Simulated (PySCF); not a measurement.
C₄H₁₃N₂Si, charge -1, singlet, geometry from GFN2-xTB (a state made from the parent by changing its charge) (in this run its highest filled SCF level lies above zero, so its values depend strongly on the basis, on diffuse functions most of all), with bond 14-4 at 1.6 times its length. Base run: PySCF with M062X/STO-3G.

PySCF was given this input:
```python
from pyscf import gto, scf, dft

mol = gto.Mole()
mol.atom = '''
    C    -1.423567   -0.503172   -1.293340
    C    -1.120094    0.245837    0.005731
    C    -2.005970    1.510717    0.061400
    C    -1.497658   -0.659112    1.201540
    N     0.257154    0.633807    0.026085
    Si    1.625942   -0.479946   -0.273901
    N     2.988032   -0.227228    0.616039
    H    -1.112889    0.100930   -2.141874
    H    -0.866675   -1.433595   -1.316085
    H    -2.490315   -0.719590   -1.375582
    H    -3.064857    1.252471    0.015216
    H    -1.822239    2.058772    0.985322
    H    -1.764796    2.164013   -0.775022
    H    -0.462120   -2.055284    1.194765
    H    -2.539522   -0.979842    1.148123
    H    -1.341150   -0.125125    2.138715
    H     0.443138    1.172681    0.862379
    H     1.166179   -1.874552    0.053350
    H     1.593371   -0.443603   -1.785937
    H     3.454457    0.666731    0.481853
'''
mol.basis = 'sto-3g'
mol.charge = -1
mol.spin = 0
mol.verbose = 4
mol.build()

mf = dft.RKS(mol)
mf.xc = 'm062x'
mf.kernel()
```

The base run was repeated with changes; each row names its change, and settings that it needs were set with it.

```csv
change,ΔE vs base (µEh),SCF cycles,outcome
base,0.0,12,converged
diis_space = 4,0.0,14,converged
conv_tol = 1e-6,0.0,9,converged
level_shift = 1.0 (with mf.max_cycle = 100),0.0,43,converged
conv_tol = 1e-7,0.0,10,converged
diis = off; damp = 0.3 (with mf.diis_start_cycle = 200; with mf.max_cycle = 150),0.0,15,converged
diis = off (with mf.max_cycle = 100),-,100,not converged
conv_tol = 1e-12,0.0,15,converged
init_guess = huckel,0.0,18,converged
init_guess = sap,0.0,19,converged
diis_space = 20,0.0,12,converged
init_guess = atom,0.0,12,converged
diis_space = 12,0.0,12,converged
```
